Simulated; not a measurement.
Reaction (cleavage of the B–Al bond): `[BH2][Al]([CH3])[CH3]` + `C[NH][ZnH]` → `B[N](C)[ZnH]` + `[CH3][AlH][CH3]`

Computed with an electronic-structure code on PBE0-D4/def2-TZVP structures; ΔE is electronic, products minus reactants. CCSD(T)/CBS is the MP2 limit (def2-TZVPP, def2-QZVPP) plus CCSD(T) − MP2 in def2-TZVPP, frozen cores. DFT in def2-TZVPP. B3LYP here is the variant with VWN-RPA as its local correlation; programs differ in this. Scalar relativity is left out up to krypton.

```
         level  ΔE (kJ/mol)
     r2SCAN-D4       -199.3
      B3LYP-D4       -198.4
        B2PLYP       -200.2
          PBE0       -192.7
 HF/def2-TZVPP       -191.2
MP2/def2-QZVPP       -205.0
  HF/CBS(def2)       -191.0
 MP2/CBS(def2)       -203.2
```

Q: What does CCSD(T)/CBS give? (Estimate.)

A: the program gave: -195.9 kJ/mol. The listed levels differ from it by -3.4, -2.5, -4.3, 3.2, 4.7, -9.1, 4.9, -7.3 kJ/mol.

Largest T1 diagnostic among the species: 0.016.

The D4 term adds −3.3 kJ/mol with B3LYP and −1.5 kJ/mol with PBE0; it sums over pairs of atoms, weighted by their polarisabilities, and B3LYP, whose exchange is more repulsive, gets the larger term. In def2-TZVPP, CCSD(T) changes the Hartree–Fock value by −9.2 kJ/mol (the triples alone add −3.6 kJ/mol) and MP2 by −16.5 kJ/mol.

Wall-clock times of runs on species here (8 to 12 atoms): PBE0-D4/def2-TZVPP single point (4 runs), 1.6 to 3.3 s each on 2 to 4 threads; CCSD(T)/def2-TZVPP single point (2 runs), 42 s to 7.2 min each on 2 threads. They ran on various AMD EPYC, Arm Neoverse and Intel Xeon processors (where recorded). Some hosts were shared with other jobs. The program was a development build.
